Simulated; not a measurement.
Single points on InEt2(NMe2) (C₆H₁₆InN).

```yaml
crystal:
  periodic: [false, false, false]
  atoms:
    - {symbol: In, position_ang: [0.345009, 0.555496, -0.008143]}
    - {symbol: C, position_ang: [2.484913, 0.191283, -0.162695]}
    - {symbol: C, position_ang: [3.090319, -0.427368, 1.094397]}
    - {symbol: H, position_ang: [2.983213, 1.141839, -0.411725]}
    - {symbol: H, position_ang: [2.629588, -0.473299, -1.031208]}
    - {symbol: H, position_ang: [4.169695, -0.626246, 0.973995]}
    - {symbol: H, position_ang: [2.984689, 0.229955, 1.973286]}
    - {symbol: H, position_ang: [2.614785, -1.387221, 1.354632]}
    - {symbol: C, position_ang: [-0.933310, 2.311633, 0.127181]}
    - {symbol: C, position_ang: [-1.775039, 2.553699, -1.122147]}
    - {symbol: H, position_ang: [-0.300994, 3.185416, 0.350146]}
    - {symbol: H, position_ang: [-1.579569, 2.161841, 1.008161]}
    - {symbol: H, position_ang: [-2.434105, 3.432205, -1.007962]}
    - {symbol: H, position_ang: [-1.152704, 2.737581, -2.012934]}
    - {symbol: H, position_ang: [-2.424292, 1.695158, -1.357986]}
    - {symbol: N, position_ang: [-0.737496, -1.191541, 0.016117]}
    - {symbol: C, position_ang: [-2.159583, -1.238696, 0.193574]}
    - {symbol: C, position_ang: [-0.148983, -2.489292, -0.143399]}
    - {symbol: H, position_ang: [-2.681991, -1.702209, -0.671751]}
    - {symbol: H, position_ang: [-2.579430, -0.228297, 0.322654]}
    - {symbol: H, position_ang: [-2.456265, -1.831197, 1.086424]}
    - {symbol: H, position_ang: [0.941064, -2.418457, -0.287167]}
    - {symbol: H, position_ang: [-0.321039, -3.146163, 0.737203]}
    - {symbol: H, position_ang: [-0.558465, -3.036121, -1.020652]}
basis:
  gaussian: {orbitals: def2-TZVP, initial_orbitals: start.molden}
hamiltonian: {xc: pbe, dispersion: d4}
scf: {omitted_lower_state_checks: [starts]}
output: {orbitals: {seedname: orbitals}}
```

The file start.molden holds the orbitals of an earlier run on this structure, at another level or in another basis.

```sh
$ dft run in.yaml --threads 4 --pin off --events-out ev --progress --plain --max-ram 6963MiB
```

Shortened log:

```
Functional definition: PBE
2327 factors; their error is unknown
mean field evaluation 1: about -13138.2997 eV, gradient 1.1e1 eV
mean field evaluation 2: about -13138.4905 eV, gradient 2.0e-1 eV
mean field evaluation 4: about -13138.4187 eV, gradient 1.4e-3 eV
mean field -13138.41872945 eV, -482.8279827672 hartree, gradient 2.5e-5 eV, S^2 0.000000; 0 other end points of the search recorded, 0 dependent functions left out
reference -13138.41880574 eV, -482.8279855708 hartree; 40, 40 occupied and 323, 323 virtual orbitals, 2327 factors
Total energy: -13138.96068798 eV, -482.8478993759 hartree
Checks for a lower state left out: starts
```

Hardware: 4 threads of Intel Xeon 6975P-C on a shared host. Wall time 3.2 s.

As the first input, with `hamiltonian: {xc: pbe}`, `correlation: {method: rpa}` and without the key `output` (abridged; 14 s):

```
Functional definition: PBE
mean field -13138.41853752 eV, -482.8279757139 hartree, gradient 4.5e-6 eV, S^2 0.000000
11 core orbitals not correlated: weight in the atoms' cores, before any rotation towards them, 1.000 or more for the frozen orbitals, at most 0.000 for the correlated occupied ones
Total energy: -13133.28454418 eV, -482.6393049388 hartree
Checks for a lower state left out: starts
```

The first input with `gaussian: {orbitals: def2-SVP, initial_orbitals: start.molden}` (abridged; 2.2 s):

```
Functional definition: PBE
mean field -13129.34166623 eV, -482.4944068465 hartree, gradient 2.6e-5 eV, S^2 0.000000
Total energy: -13129.88360109 eV, -482.5143225853 hartree
Checks for a lower state left out: starts
```

The first input with `gaussian: {orbitals: STO-3G}`, `hamiltonian: {xc: hf}` (abridged; 0.55 s):

```
Functional definition: HF
mean field -162463.17341339 eV, -5970.4115014481 hartree, gradient 1.5e-5 eV, S^2 0.000000
Total energy: -162463.17341339 eV, -5970.4115014481 hartree
Checks for a lower state left out: starts
```

First input, but with `hamiltonian: {xc: {name: B3LYP}, dispersion: d4}` (abridged; 6.5 s):

```
Functional definition: B3LYP
mean field -13151.82241930 eV, -483.3205592837 hartree, gradient 9.8e-6 eV, S^2 0.000000
Total energy: -13152.68159323 eV, -483.3521333435 hartree
Checks for a lower state left out: starts
```

First input, but with `hamiltonian: {xc: pbe0, dispersion: d4}` (abridged; 6.5 s):

```
Functional definition: PBE0
mean field -13139.68668024 eV, -482.8745790995 hartree, gradient 2.1e-5 eV, S^2 0.000000
Total energy: -13140.15311472 eV, -482.8917202504 hartree
Checks for a lower state left out: starts
```

First input, but with `hamiltonian: {xc: r2scan, dispersion: d4}`, `output: {forces: true, orbitals: {seedname: orbitals}}` (abridged; 6.5 s):

```
Functional definition: r2SCAN
mean field -13146.46769123 eV, -483.1237766569 hartree, gradient 1.4e-5 eV, S^2 0.000000
Total energy: -13146.61808693 eV, -483.1293035970 hartree
Atom 0 force     0.000768     0.005013    -0.004796 eV/Å
Atom 1 force     0.099377     0.059031    -0.331192 eV/Å
Atom 2 force     0.119248    -0.154670     0.321180 eV/Å
Atom 3 force    -0.136614    -0.233316     0.075491 eV/Å
Atom 4 force    -0.025069     0.151466     0.216696 eV/Å
Atom 5 force    -0.243798     0.050427     0.012086 eV/Å
Atom 6 force     0.017259    -0.156055    -0.231933 eV/Å
Atom 7 force     0.107409     0.248651    -0.071453 eV/Å
Atom 8 force     0.020716     0.111475     0.333422 eV/Å
Atom 9 force    -0.202106     0.040586    -0.315784 eV/Å
Atom 10 force    -0.143616    -0.216871    -0.066363 eV/Å
Atom 11 force     0.136579     0.040741    -0.211226 eV/Å
Atom 12 force     0.154815    -0.195267    -0.010660 eV/Å
Atom 13 force    -0.135974    -0.048648     0.222569 eV/Å
Atom 14 force     0.168178     0.197628     0.062994 eV/Å
Atom 15 force     0.205463     0.332002    -0.006720 eV/Å
Atom 16 force    -0.518902    -0.031201     0.064987 eV/Å
Atom 17 force     0.202160    -0.481714    -0.054695 eV/Å
Atom 18 force     0.139126     0.083127     0.157224 eV/Å
Atom 19 force     0.132837    -0.223483    -0.029341 eV/Å
Atom 20 force     0.094432     0.106726    -0.174936 eV/Å
Atom 21 force    -0.259508     0.020517     0.031966 eV/Å
Atom 22 force     0.011369     0.157179    -0.160732 eV/Å
Atom 23 force     0.055850     0.136656     0.171215 eV/Å
Dipole moment:     0.103781     0.167144    -0.002163 e Å
Checks for a lower state left out: starts
```

Geometry: PBE0-D4/def2-SVP.

In the def2 sets In takes a core potential, while STO-3G treats all electrons; there is no spin–orbit coupling. B3LYP takes the VWN-RPA correlation. Correlated methods freeze 11 core orbitals; core or outer-core shells of In are correlated, in sets that lack core-valence functions.
